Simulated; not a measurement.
Reactions of `CC(C)CO`.

Isolated molecules relaxed with PBE0-D4/def2-TZVP; ΔE leaves out vibrations. CCSD(T)/CBS adds triple-zeta CCSD(T) − MP2 to the extrapolated MP2 energy (def2 sets, frozen cores). This one scheme is used for every species. For Ga, Ti outer-core shells are correlated without core-valence functions, which leaves a few kJ/mol of doubt a bond. Scalar relativity is left out up to krypton. One conformer a species, not always the lowest. Close contacts that the SMILES don't draw, and that count in the energies: O···Ga 2.22 Å in `C[C](C)([GaH2])CO`.

Question: Order these by ΔE at CCSD(T)/CBS, lowest first. (An estimate is asked.)
A. `CC(C)CO` + CH₃NH₂ → `CNC(C)C` + CH₃OH
B. `CC(C)CO` + `CCO[SiH3]` → `CC(C)O[SiH3]` + `CCCO`
C. `CC(C)CO` + `C#CC(C)O` → `C#CC(C)OC` + `CCCO`
D. `CC(C)CO` + HCl → `CC(C)Cl` + CH₃OH
E. `CC(C)CO` + `C[CH](C)[GaH2]` → `C[C](C)([GaH2])CO` + `CCC`
F. `CC(C)CO` + `[SH][Ti]([Cl])([Cl])[Cl]` → `C[S][Ti]([Cl])([Cl])[Cl]` + `CCCO`

Answer: E (-32.5 kJ/mol), B (-8.2 kJ/mol), F (+9.1 kJ/mol), D (+22.9 kJ/mol), A (+31.1 kJ/mol), C (+47.2 kJ/mol).

Largest T1 diagnostic: 0.026, for `[SH][Ti]([Cl])([Cl])[Cl]`, so its coupled-cluster energy is less sure.

Wall-clock times of runs on species here: PBE0-D4/def2-TZVP vibrational analysis (13 runs), 1.5 s to 4.1 min each. They ran on 2 to 8 threads of Arm Neoverse V1 or Arm Neoverse V2 (where recorded). Some shared hosts; development build.
